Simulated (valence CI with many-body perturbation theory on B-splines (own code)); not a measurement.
# Ladder of approximations for Bh XLIII

Calculated by configuration interaction combined with many-body perturbation theory (CI+MBPT): five valence electrons over a frozen Dirac-Fock core [Kr] 4d10 4f14, radial functions for each j: 9 s, 9 p, 8 d, 6 f, 3 g, 1 h, with the one-electron correlation potential Σ1 (screened to all orders), the two-electron term Σ2, the three-electron term Σ3, Breit, model QED; selected single and double excitations, second order for the rest (own B-spline code, finite nucleus).

The last digits are not significant, and no measured levels were compared; by estimate large intervals hold to a few tenths of a per cent, small ones and those within an open d or f shell to about a per cent. The list stops below the first excitations out of the core. The start configuration was taken from a lighter ion of the sequence.

Each rung adds one term. CI alone is the Dirac-Coulomb CI over the frozen core; QED comes last and gives the full result, which names the levels. Energies are above (5s^2 5p1/2^2 5p3/2) J=3/2 on the same rung, in cm⁻¹.

Levels are named by their leading jj configuration (3d3/2^4 stands for four electrons in 3d with j = 3/2), which in mixed levels can hold well under half, so a name can repeat and another be missing.

```json
{"Level": "(5s^2 5p1/2^2 5d3/2) J=3/2", "CI alone": "1237380", "Σ1": "+1594", "Σ2": "+230", "Σ3": "+106", "Breit": "-1776", "QED": "-3358", "Full": "1234180"}
{"Level": "(5s^2 5p1/2 5p3/2^2) J=3/2", "CI alone": "1536740", "Σ1": "+8045", "Σ2": "+7098", "Σ3": "+466", "Breit": "-16845", "QED": "+182", "Full": "1535690"}
{"Level": "(5s^2 5p1/2^2 5d5/2) J=5/2", "CI alone": "1561060", "Σ1": "+3237", "Σ2": "-4206", "Σ3": "+227", "Breit": "-5638", "QED": "-2800", "Full": "1551880"}
{"Level": "(5s^2 5p1/2 5p3/2^2) J=5/2", "CI alone": "1571420", "Σ1": "+8048", "Σ2": "+6172", "Σ3": "+274", "Breit": "-17016", "QED": "+175", "Full": "1569070"}
{"Level": "(5s^2 5p1/2 5p3/2^2) J=1/2", "CI alone": "1618240", "Σ1": "+8076", "Σ2": "+4745", "Σ3": "+116", "Breit": "-16724", "QED": "+177", "Full": "1614630"}
{"Level": "(5s 5p1/2^2 5p3/2^2) J=5/2", "CI alone": "2354100", "Σ1": "+7530", "Σ2": "+7387", "Σ3": "+608", "Breit": "-7305", "QED": "-11260", "Full": "2351060"}
{"Level": "(5s 5p1/2^2 5p3/2^2) J=1/2", "CI alone": "2457300", "Σ1": "+7626", "Σ2": "+2547", "Σ3": "+268", "Breit": "-7283", "QED": "-11177", "Full": "2449280"}
{"Level": "(5s 5p1/2^2 5p3/2^2) J=3/2", "CI alone": "2468600", "Σ1": "+7672", "Σ2": "-1327", "Σ3": "+274", "Breit": "-7646", "QED": "-10970", "Full": "2456600"}
```

The middle columns are the shifts that each term adds.

Task: How does the ionisation energy move along the ladder, and which term matters most?

Result: CI alone 1643.9, + Σ1 1646.3, + Σ2 1647.4, + Σ3 1647.2, + Breit 1645.8, + QED 1645.5 eV. The largest step is Σ1, 2.4 eV.

The run behind this took 1.9 min of wall time on one thread of Arm Neoverse V2. The host was shared, so the time is rough.
